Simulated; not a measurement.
A set of 12 reactions (hydrogenolysis), with CCSD(T)/CBS values in kJ/mol:

| reaction | ΔE |
| --- | --- |
| `COC(=O)CC#N` + H₂ → `COC(C)=O` + `C#N` | -48.6 |
| `FCO[SiH2]F` + H₂ → `FCO[SiH3]` + H–F | 130.8 |
| `N[Si]1(Cl)C=C1O` + H₂ → `OC1=C[SiH]1Cl` + NH₃ | 47.9 |
| `C[SiH2]CC=S` + H₂ → `CC=S` + `C[SiH3]` | -15.1 |
| `FCBI` + H₂ → `BI` + `CF` | -16.9 |
| `[CH3][GaH][O]CF` + H₂ → `C[O][GaH][CH3]` + H–F | -57.3 |
| `C[CH](O)[InH][SH]` + H₂ → `[SH][InH2]` + `CCO` | -52.1 |
| `NB1[SiH2]C1[AsH2]` + H₂ → `NB1C[SiH2]1` + `[AsH3]` | -25.9 |
| `[NH2][Al]([NH2])[OH]` + H₂ → `[NH2][AlH][OH]` + NH₃ | 63.0 |
| `C=C(C)CC` + H₂ → `C=CCC` + CH₄ | -55.0 |
| `O[Si](O)(F)O[SiH3]` + H₂ → `O[SiH](O)F` + `O[SiH3]` | 116.7 |
| `CO[SiH](F)S` + H₂ → `CO[SiH2]S` + H–F | 134.0 |

Gas-phase electronic energies from the program, PBE0-D4/def2-TZVP geometries. CBS: MP2 limit from def2 TZ/QZ plus the TZ coupled-cluster correction, frozen cores. Small cases extrapolate CCSD(T) itself. Functionals use def2-TZVPP. B3LYP here is the variant with VWN-RPA as its local correlation; programs differ in this. Elements past krypton have def2 core potentials. For As, Ga, I, In outer-core shells are correlated without core-valence functions, which leaves a few kJ/mol of doubt a bond. Scalar relativity is left out up to krypton. Each species was taken in one conformer, which may not be the lowest.

Problem. Give the mean, mean absolute and largest difference (level minus CCSD(T)/CBS, kJ/mol) for: PBE-D4, r2SCAN-D4, B3LYP-D4, ωB97X-V, B2PLYP, PBE, r2SCAN, B3LYP, HF/def2-TZVPP, SCS-MP2/def2-TZVPP, CCSD(T)/def2-TZVPP, MP2/def2-QZVPP, MP2/CBS(def2), CCSD/CBS(def2). (An estimate is asked.)

Solution. Computed: 
| level | mean | mean absolute | largest |
| --- | --- | --- | --- |
| PBE-D4 | 0.6 | 7.3 | -12.9 |
| r2SCAN-D4 | 4.3 | 5.5 | 16.4 |
| B3LYP-D4 | 0.5 | 3.9 | 12.5 |
| ωB97X-V | -1.4 | 5.4 | 15.6 |
| B2PLYP | -3.8 | 6.1 | -11.6 |
| PBE | -5.1 | 9.2 | -21.4 |
| r2SCAN | 2.7 | 5.3 | 16.1 |
| B3LYP | -8.7 | 10.6 | -24.6 |
| HF/def2-TZVPP | -17.3 | 19.2 | -53.7 |
| SCS-MP2/def2-TZVPP | -0.5 | 2.7 | -5.8 |
| CCSD(T)/def2-TZVPP | -1.6 | 2.5 | -5.6 |
| MP2/def2-QZVPP | 5.2 | 5.6 | 13.0 |
| MP2/CBS(def2) | 5.7 | 6.4 | 13.6 |
| CCSD/CBS(def2) | -3.9 | 3.9 | -9.2 |

The largest T1 diagnostic in the set is 0.016, for `CC=S` (customary mark 0.02).

CCSD(T)/CBS is a level of theory with its own doubt, and the functionals carry their triple-zeta basis error, so these figures describe this set and don't rank the functionals.

Wall times of runs on species here (2 to 15 atoms): PBE-D4/def2-TZVPP single point (34 runs), 0.1 to 11 s each on 2 to 4 threads, plus one NVIDIA H100 GPU for 2 of the runs; r2SCAN-D4/def2-TZVPP single point (34 runs), 0.2 to 12 s each on 2 to 4 threads, plus one NVIDIA H100 GPU for 2 of the runs; PBE0-D4/def2-TZVP relaxation (34 runs), 0.15 s to 3.8 min each on 2 to 4 threads, plus one NVIDIA H100 GPU for 3 of the runs; PBE0-D4/def2-TZVP vibrational analysis (30 runs), 0.15 s to 3.6 min each on 2 to 4 threads, plus one NVIDIA H100 GPU for 2 of the runs. They ran on various AMD EPYC, Arm Neoverse and Intel Xeon processors (where recorded). Some hosts and some GPUs were shared, and the program was a development build.
